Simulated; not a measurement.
C₂H₃CuOS⁻, that is Cu(CO)(SMe) with one electron more. Charge -1, multiplicity 2. Geometry r2SCAN-D4/def2-SVP, that of the neutral singlet; atoms count from 1.

Cartesian coordinates in Å:
```
Cu 0.922 0.204 1.064
C 1.255 1.540 2.205
O 1.445 2.409 2.921
S 0.553 -1.406 -0.275
C -0.828 -0.770 -1.308
H -1.725 -0.559 -0.707
H -1.080 -1.554 -2.037
H -0.542 0.135 -1.863
```

The highest occupied level of the charge -1 doublet lies above zero (up to 1.17 eV). By energy differences its removal costs 0.66 eV (vertical, to the charge 0 singlet, at PBE0-D4/def2-TZVPD); a positive level beside a positive removal energy at the same level points to self-interaction error.

Estimate the Mulliken populations from the PBE0/def2-TZVPD orbitals of the program.


| atom | charge (e) | spin (α − β) | d electrons |
| --- | --- | --- | --- |
| Cu1 | -0.81 | 0.37 | 9.72 |
| C2 | 0.29 | 0.43 | – |
| O3 | -0.29 | 0.18 | – |
| S4 | -0.28 | 0.00 | – |
| C5 | -0.36 | 0.02 | – |
| H6 | 0.15 | -0.01 | – |
| H7 | 0.15 | 0.00 | – |
| H8 | 0.15 | -0.01 | – |
Mulliken values and Mayer orders depend strongly on the basis. With diffuse functions, as here, like atoms can get unlike values, and bond orders can come out too low or too high.

Where does the spin sit?

Summed by element: Cu 0.37, C 0.45, O 0.18, S 0.00, H -0.01, of 1 unpaired in all. Largest on single atoms: C2 0.43, Cu1 0.37, O3 0.18.

And the Mayer bond orders between bonded heavy atoms (over 0.3)?

Cu1–C2 0.98 (1.79 Å); Cu1–S4 0.99 (2.13 Å); C2–O3 1.99 (1.14 Å); S4–C5 0.78 (1.84 Å).
